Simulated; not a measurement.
Consider the formal hydrolysis of a C–S bond: `NC(S)[SeH]` + H₂O → `NC(O)[SeH]` + H₂S.

Gas-phase electronic energies from the program, PBE0-D4/def2-TZVP geometries. CCSD(T)/CBS adds triple-zeta CCSD(T) − MP2 to the extrapolated MP2 energy (def2 sets, frozen cores). This one scheme is used for every species. Functionals use def2-TZVPP. B3LYP here is the variant with VWN-RPA as its local correlation; programs differ in this. For Se outer-core shells are correlated without core-valence functions, which leaves a few kJ/mol of doubt a bond. Scalar relativity is left out up to krypton. Each species was taken in one conformer, which may not be the lowest.

```tsv
level	ΔE (kJ/mol)
B3LYP-D4	10.3
ωB97X-V	10.0
r2SCAN	5.5
HF/def2-TZVPP	-2.3
```

What does CCSD(T)/CBS give? (Estimate.)

Computed: +22.6 kJ/mol. The listed levels differ from it by -12.3, -12.6, -17.1, -24.9 kJ/mol.

Largest T1 diagnostic among the species: 0.010.

At CCSD(T), def2-SVP lies −26.7 kJ/mol from the extrapolated value and def2-TZVPP −7.7 kJ/mol. In def2-TZVPP, CCSD(T) changes the Hartree–Fock value by +17.1 kJ/mol (the triples alone add +2.3 kJ/mol) and MP2 changes it by +27.8 kJ/mol.

CCSD(T)/CBS has its own doubt, a few kJ/mol and more with outer-core shells, so smaller differences from it don't rank the levels.

Wall times of runs on species here (3 to 9 atoms): PBE0-D4/def2-TZVPP single point (4 runs), 0.2 to 2.1 s each; CCSD(T)/def2-SVP single point (4 runs), 0.15 to 4.6 s each; PBE0-D4/def2-TZVP relaxation (4 runs), 0.6 to 32 s each; PBE0-D4/def2-TZVP vibrational analysis (4 runs), 0.8 to 91 s each. They ran on 2 to 4 threads of Arm Neoverse V2 (where recorded). Some hosts were shared with other jobs. The program was a development build.
